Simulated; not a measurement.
Series: Si29H36 with surface Si-H replaced by Si-NH2. All species are isolated molecules in the gas phase. Each species was relaxed from one start; no search for lower structures was made at this level.

Computed with PBE0-D3(BJ)/def2-SVP // PBE-D3(BJ)/def2-SVP run with an electronic-structure code.

```
species                                                                                    HOMO (eV)  HOMO–LUMO gap (eV)
-----------------------------------------------------------------------------------------  ---------  ------------------
0 of 12 monohydride sites (Si29H36 nanodot)                                                        ?                5.35
1 of 12 monohydride sites (Si29H35(NH2)1 nanodot, groups spread as far apart as possible)      -6.75                4.98
2 of 12 monohydride sites (Si29H34(NH2)2 nanodot, groups spread as far apart as possible)      -6.62                4.87
4 of 12 monohydride sites (Si29H32(NH2)4 nanodot, groups spread as far apart as possible)      -6.54                4.88
6 of 12 monohydride sites (Si29H30(NH2)6 nanodot, groups spread as far apart as possible)      -6.24                4.62
9 of 12 monohydride sites (Si29H27(NH2)9 nanodot, groups spread as far apart as possible)          ?                   ?
```

Question: Complete the blanks.

Answer: 
- 0 of 12 monohydride sites (Si29H36 nanodot), HOMO (eV): -7.17
- 9 of 12 monohydride sites (Si29H27(NH2)9 nanodot, groups spread as far apart as possible), HOMO (eV): -6.06
- 9 of 12 monohydride sites (Si29H27(NH2)9 nanodot, groups spread as far apart as possible), HOMO–LUMO gap (eV): 4.48
